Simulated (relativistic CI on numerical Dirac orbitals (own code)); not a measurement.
# Inner-shell lines of S⁴⁺

Computed by Dirac-Coulomb-Breit CI, KLI orbitals optimised for each configuration, QED by a radiative potential, unscaled Slater integrals (own radial code, finite nucleus).

Configurations in the expansion (outside the closed core 1s2 2s2): 2p6 3s2, 2p5 3s2 3d, 2p5 3s2 4s, 2p5 3s2 4d, 2p5 3s 3p 3d, 2p6 3s 3p, 2p5 3s 3p 4s. Levels of other configurations are missing.

The table holds the strongest lines. The upper levels have an inner-shell vacancy. Auger decay, open to those above the ionisation limit, is not computed, and radiative decays to configurations outside the model are missing too. Absolute energies can be off by a few tenths of a per cent, and with unscaled integrals term splittings come out 10 to 25 % too wide, so close lines can change order. LS names give the leading component, which can be well under half, for lower levels too. Brackets number the levels in order of energy.

| λ (Å) | Upper | Lower | A (s⁻¹) | gA (s⁻¹) |
| --- | --- | --- | --- | --- |
| 64.9891 | 2p5 3s 3p 3d 3D_3 [67] | 2p6 3s 3p 3P°_2 [4] | 1.74e+11 | 1.22e+12 |
| 64.9132 | 2p5 3s 3p 3d 3D_2 [69] | 2p6 3s 3p 3P°_1 [3] | 7.04e+10 | 3.52e+11 |
| 64.11 | 2p5 3s 3p 3d 3D_1 [88] | 2p6 3s 3p 3P°_0 [2] | 1.84e+11 | 5.51e+11 |
| 64.1044 | 2p5 3s 3p 3d 3D_2 [89] | 2p6 3s 3p 3P°_1 [3] | 2.29e+11 | 1.15e+12 |
| 64.0386 | 2p5 3s 3p 3d 3D_3 [93] | 2p6 3s 3p 3P°_2 [4] | 1.72e+11 | 1.20e+12 |
| 64.0287 | 2p5 3s 3p 3d 3P_2 [94] | 2p6 3s 3p 3P°_2 [4] | 5.27e+11 | 2.64e+12 |
| 64.0251 | 2p5 3s 3p 3d 3P_1 [95] | 2p6 3s 3p 3P°_2 [4] | 2.43e+11 | 7.28e+11 |
| 64.0209 | 2p5 3s2 3d 1P°_1 [17] | 2p6 3s2 1S_0 [1] | 6.84e+11 | 2.05e+12 |
| 63.9943 | 2p5 3s 3p 3d 3P_1 [95] | 2p6 3s 3p 3P°_1 [3] | 2.55e+11 | 7.66e+11 |
| 63.9902 | 2p5 3s 3p 3d 3P_0 [96] | 2p6 3s 3p 3P°_1 [3] | 5.47e+11 | 5.47e+11 |
| 63.8873 | 2p5 3s 3p 3d 3D_3 [99] | 2p6 3s 3p 3P°_2 [4] | 1.87e+11 | 1.31e+12 |
| 63.8279 | 2p5 3s 3p 3d 3D_2 [100] | 2p6 3s 3p 3P°_1 [3] | 2.38e+11 | 1.19e+12 |
| 63.7984 | 2p5 3s 3p 3d 3D_1 [101] | 2p6 3s 3p 3P°_0 [2] | 2.17e+11 | 6.51e+11 |
| 63.7529 | 2p5 3s 3p 3d 1D_2 [152] | 2p6 3s 3p 1P°_1 [5] | 5.14e+11 | 2.57e+12 |
| 63.5948 | 2p5 3s 3p 3d 1P_1 [154] | 2p6 3s 3p 1P°_1 [5] | 7.59e+11 | 2.28e+12 |
| 63.3892 | 2p5 3s 3p 3d 1S_0 [160] | 2p6 3s 3p 1P°_1 [5] | 9.65e+11 | 9.65e+11 |
| 63.3473 | 2p5 3s 3p 3d 3S_1 [108] | 2p6 3s 3p 3P°_2 [4] | 3.81e+11 | 1.14e+12 |
| 63.2734 | 2p5 3s 3p 3d 3P_2 [109] | 2p6 3s 3p 3P°_1 [3] | 7.85e+10 | 3.92e+11 |
| 63.1933 | 2p5 3s 3p 3d 3D_3 [112] | 2p6 3s 3p 3P°_2 [4] | 1.40e+11 | 9.77e+11 |
| 57.928 | 2p5 3s2 4d 1P°_1 [186] | 2p6 3s2 1S_0 [1] | 2.95e+11 | 8.86e+11 |

The calculation behind this took 0.26 s on one thread (processor not recorded).
